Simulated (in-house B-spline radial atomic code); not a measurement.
Ionisation energies with and without relativity, with size and susceptibility from the Dirac run. Dirac energy differences include first-order Breit, QED and recoil terms. NIST's values go from ground level to ground level; the uncertainty of those that are theory runs from under 0.1 % in few-electron ions to several per cent in heavy many-electron ones. Computed with a B-spline radial code for spherical atoms: non-relativistic Hartree-Fock and Dirac-Hartree-Fock, averages of the configuration (point nuclei without relativity, finite nuclei with it).

For ions that NIST doesn't list, the configuration is carried over from the isoelectronic series.

```tsv
ion	configuration	configuration after	ionisation non-relativistic (eV)	ionisation Dirac Breit and QED (eV)	tabulated value (eV)	tabulated kind	radius at density 0.001 (bohr)	diamagnetic susceptibility (10⁻⁶ cm³/mol)
Zn	[Ar] 3d10 4s2	[Ar] 3d10 4s1	7.635	7.786	9.394197	measured	4.313	-27.234
Cd	[Kr] 4d10 5s2	[Kr] 4d10 5s1	6.926	7.342	8.99382	measured	4.499	-41.462
Hg	[Xe] 4f14 5d10 6s2	[Xe] 4f14 5d10 6s1	6.830	8.514	10.4375	measured	4.381	-49.244
Cn	[Rn] 5f14 6d10 7s2	[Rn] 5f14 6d10 7s1	6.240	11.573	-	-	4.299	-61.767
```

Timing: 16 timed runs behind this took 0.06 to 3 s of wall time each (median 0.76 s), on one thread (processor not recorded).
